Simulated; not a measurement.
Consider the ligand exchange at a Ga–C bond: `C=[C](F)[GaH2]` + `NBO` → `OB[NH][GaH2]` + `C=CF`.

Program: an electronic-structure code. Geometries: PBE0-D4/def2-TZVP. ΔE: electronic, gas phase. CBS: MP2 limit from def2 TZ/QZ plus the TZ coupled-cluster correction, frozen cores. This one scheme is used for every species. Functionals use def2-TZVPP. For Ga outer-core shells are correlated without core-valence functions, which leaves a few kJ/mol of doubt a bond. Scalar relativity is left out up to krypton. Each species was taken in one conformer, which may not be the lowest. Close contacts that the SMILES don't draw, and that count in the energies: Ga···O 2.21 Å in `OB[NH][GaH2]`.

```
       level  ΔE (kcal/mol)
        PBE0           -8.4
MP2/def2-SVP          -12.8
```

Q: What does CCSD(T)/CBS give? (An estimate is asked.)

A: Computed: -10.2 kcal/mol. The listed levels differ from it by 1.8, -2.6 kcal/mol.

Largest T1 diagnostic among the species: 0.013.

From BLYP to BHLYP (50 % exact exchange), in def2-TZVPP and without D4, ΔE moves by −3.3 kcal/mol. At CCSD(T), def2-SVP lies −2.4 kcal/mol from the extrapolated value and def2-TZVPP −1.1 kcal/mol.

CCSD(T)/CBS has its own doubt, a few kJ/mol and more with outer-core shells, so smaller differences from it don't rank the levels.

Wall-clock times of runs on species here (6 to 9 atoms): PBE0-D4/def2-TZVPP single point (4 runs), 1.1 to 4 s each; PBE0-D4/def2-TZVP vibrational analysis (4 runs), 30 s to 2.4 min each. They ran on 2 threads of Arm Neoverse V2 (where recorded). Some hosts were shared with other jobs. The program was a development build.
